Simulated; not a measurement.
Species: the lithium ion Li+. Configuration: [He].

Method: non-relativistic Kohn-Sham, LDA (Slater exchange, Perdew-Wang correlation), spin-unpolarised, spherical densities, point nucleus; computed with a radial shooting solver on a logarithmic mesh with Libxc functionals.

Energy parts (eV):
total: -194.349
kinetic: 192.012
electron-nucleus: -432.994
Hartree: 88.264
exchange-correlation: -41.630

Orbitals (lengths in bohr, moments of r in powers of bohr; <r^-3> diverges for s and p1/2):
| orbital | occ. | eigenvalue (eV) | <r^4> | <1/r> | <r^-3> | <r> |
|---|---|---|---|---|---|---|
| 1s | 2 | -59.5913 | 0.5971 | 2.652 | - | 0.5848 |

The highest occupied level is 1s at -59.591 eV. The electron density at the nucleus is 13.43 e/bohr^3. The density falls to 0.001 e/bohr^3 at r = 1.86 bohr. Virial ratio -V/T = 2.01217. For comparison, the ionisation energy in NIST's Atomic Spectra Database is 75.640 eV (theoretical). In exact Kohn-Sham theory the highest level is minus the ionisation energy, but local and semilocal functionals leave it too shallow, through self-interaction and a potential that decays too fast; potentials with the right tail come closer. Summed over all electrons, <r^2> = 0.9366 bohr^2, which gives a Langevin (diamagnetic) susceptibility term of -0.742 x 10^-6 cm^3/mol.

The calculation behind this needed 0.02 s of wall time on one thread (processor not recorded).
